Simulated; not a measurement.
Rf II, configuration [Rn] 5f14 6d1 7s2.

All-electron calculation, scalar-relativistic Kohn-Sham, PBEsol, spin-polarised, spherical densities, finite nucleus; open shells are filled with parallel spins first (spin-orbit coupling, left out, can overturn this in heavy ions); Fermi nuclear charge, rms radius 5.95 fm (estimated from 0.836 A^(1/3) + 0.57 fm). Program: a radial shooting solver on a logarithmic mesh with Libxc functionals.

Energy parts (eV):
total: -1046331.37
kinetic: 1308450.74
electron-nucleus: -2719848.69
Hartree: 380950.84
exchange-correlation: -15884.26

Orbitals (lengths in bohr, moments of r in powers of bohr; r(90%) holds 90 % of the orbital's charge):
orbital	occ.	eigenvalue (eV)	<1/r>	<r>	r(90%)
1s down	1	-157604.9	156.2	0.01124	0.0212
1s up	1	-157604.9	156.2	0.01124	0.0212
2s up	1	-30978.24	36.91	0.04713	0.0742
2s down	1	-30978.22	36.91	0.04713	0.0742
2p up	3	-24417.33	28.35	0.04577	0.0752
2p down	3	-24417.31	28.35	0.04577	0.0752
3s up	1	-8123.910	13.39	0.1222	0.180
3s down	1	-8123.907	13.39	0.1222	0.180
3p up	3	-6350.877	11.04	0.1295	0.194
3p down	3	-6350.874	11.04	0.1295	0.194
3d up	5	-5097.558	10.07	0.1187	0.184
3d down	5	-5097.550	10.07	0.1187	0.184
4s up	1	-2219.473	5.874	0.2616	0.374
4s down	1	-2219.462	5.874	0.2616	0.374
4p up	3	-1643.519	4.962	0.2876	0.414
4p down	3	-1643.509	4.962	0.2876	0.414
4d up	5	-1165.932	4.466	0.2970	0.437
4d down	5	-1165.921	4.466	0.2970	0.437
4f up	7	-695.4945	4.123	0.2851	0.436
4f down	7	-695.4843	4.123	0.2851	0.436
5s up	1	-532.0550	2.746	0.5252	0.739
5s down	1	-532.0313	2.746	0.5252	0.739
5p up	3	-344.7667	2.304	0.5997	0.851
5p down	3	-344.7484	2.304	0.5997	0.851
5d up	5	-177.8327	1.943	0.6882	0.997
5d down	5	-177.8147	1.943	0.6881	0.997
6s up	1	-85.7600	1.172	1.141	1.62
6s down	1	-85.5824	1.174	1.139	1.62
6p up	3	-41.9877	0.8903	1.455	2.11
6p down	3	-41.5990	0.8937	1.450	2.10
5f up	7	-25.9667	1.406	0.9414	1.48
5f down	7	-25.8643	1.409	0.9384	1.47
7s up	1	-12.7823	0.4165	3.004	4.33
7s down	1	-12.2043	0.4119	3.037	4.39
6d up	1	-9.7288	0.5249	2.431	3.77
6d down	0	-9.1231	0.5230	2.451	3.82

The highest occupied level is 6d up at -9.729 eV. Spin moment in Bohr magnetons: 1. The spin density at the nucleus is -2.39 e/bohr^3 (1s 0.00, 2s -0.78, 3s 0.33, 4s 0.32, 5s 0.42, 6s -20.93, 7s 18.24). Summed over all electrons, <r^2> = 71.26 bohr^2, which gives a Langevin (diamagnetic) susceptibility term of -56.4 x 10^-6 cm^3/mol. The electron density at the nucleus is 1.948e+07 e/bohr^3 (large components only).

Run time: the calculation behind this needed 0.37 s of wall time on one thread (processor not recorded).
